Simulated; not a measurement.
Saddle point of C$_{3}$H$_{13}$NSi, singlet (C₃H₁₀Si (C[SiH](C)C) + NH₃ → C₂H₉NSi (C[SiH](C)N) + CH₄; bonds formed: Si1–N7, C2–H6; bonds broken: Si1–C2, H6–N7), PBE0-D4/def2-TZVP structure:

Si1  (-0.098, 0.701, -0.030)
C2  (0.297, -1.693, 0.071)
C3  (-0.518, 0.453, -1.837)
C4  (-1.318, 0.458, 1.369)
H5  (0.006, 2.223, -0.020)
H6  (1.395, -0.591, 0.405)
N7  (1.718, 0.505, 0.456)
H8  (0.856, -2.189, -0.735)
H9  (-0.760, -1.859, -0.150)
H10  (0.497, -2.253, 0.995)
H11  (-1.224, 1.228, -2.151)
H12  (0.387, 0.587, -2.439)
H13  (-0.926, -0.531, -2.062)
H14  (-0.777, 0.404, 2.319)
H15  (-1.994, 1.315, 1.428)
H16  (-1.895, -0.461, 1.272)
H17  (1.971, 0.896, 1.357)
H18  (2.384, 0.809, -0.246)
(Å)

Energies are electronic, without zero-point energy. Barriers and step energies count from the start structure reached by relaxing down the imaginary mode; all methods use the PBE0-D4 structures, on which another method's saddle can fall below an end. Computed with an electronic-structure code (basis: def2-TZVPP, with def2-QZVPP for the basis limit); correlated methods freeze the cores. B3LYP uses VWN-RPA correlation. Extrapolation: Hartree–Fock as exp(−7.88 √X), correlation as X^−2.97.

```tsv
method	barrier (eV)	step energy (eV)
SPW92	1.718	-0.491
PBE-D4	?	-0.484
BLYP-D4	?	-0.551
r2SCAN-D4	2.196	-0.547
B97M-V	2.360	-0.553
PBE0-D4	2.218	-0.506
B3LYP-D4	2.347	-0.566
r2SCAN0-D4	?	-0.553
BHLYP-D4	2.540	-0.597
CAM-B3LYP-D4	2.402	-0.585
wB97X-V	2.403	-0.540
wB97M-V	2.324	-0.535
B2PLYP	2.429	-0.573
PBE-QIDH	2.333	-0.536
RPA on PBE	2.399	-0.528
HF	3.094	-0.654
MP2	2.318	-0.552
CCSD	2.512	-0.550
CCSD(T)	2.391	-0.536
```

(1) Fill in the withheld barriers. (To be estimated.)

T1 diagnostic: at most 0.010.

Results:

(1) By the calculation: r2SCAN0-D4 2.295; PBE-D4 2.061; BLYP-D4 2.222 eV. Each is the energy of the saddle less that of the start structure, by the same method.

For comparison, the barrier by CCSD(T) at an estimated basis limit (MP2 extrapolated from triple and quadruple zeta, plus CCSD(T) − MP2 in triple zeta) is 2.386 eV.

For scale, one of the runs: CCSD(T)/def2-TZVPP, 348 basis functions, launched by `dft run in.yaml --threads 4 --pin off --events-out ev --progress --plain --max-ram 46080MiB --backend cuda --devices 0, --max-vram 37GiB`. Hardware: 4 CPU threads of an AMD EPYC 7R13 and a share of one NVIDIA H100, shared host. Wall time 6.5 s; peak host memory 0.89 GiB.
